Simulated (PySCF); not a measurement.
Input for PySCF:
```python
from pyscf import gto, scf, dft

mol = gto.M(
    atom='''
I    -0.00000000   -0.00000000   -1.97677716
B     0.00000000    0.00000000    0.00000000
I     0.00000000    0.00000000    1.97677716
''',
    basis='def2-svp',
    ecp={'I': 'def2-svp'},
    charge=1,
    verbose=4,
)

mf = dft.RKS(mol)
mf.xc = 'mn15'
mf.kernel()
```

Q: Give the total energy at the level MN15/def2-SVP (PySCF).

A: -618.4721 Eh

Q: Give the HOMO-LUMO gap at the level MN15/def2-SVP.

A: 6.88 eV

Q: Predict the Mulliken (on the basis functions themselves) charges in atom order from MN15/def2-SVP.

A: I1 0.49, B2 0.02, I3 0.49
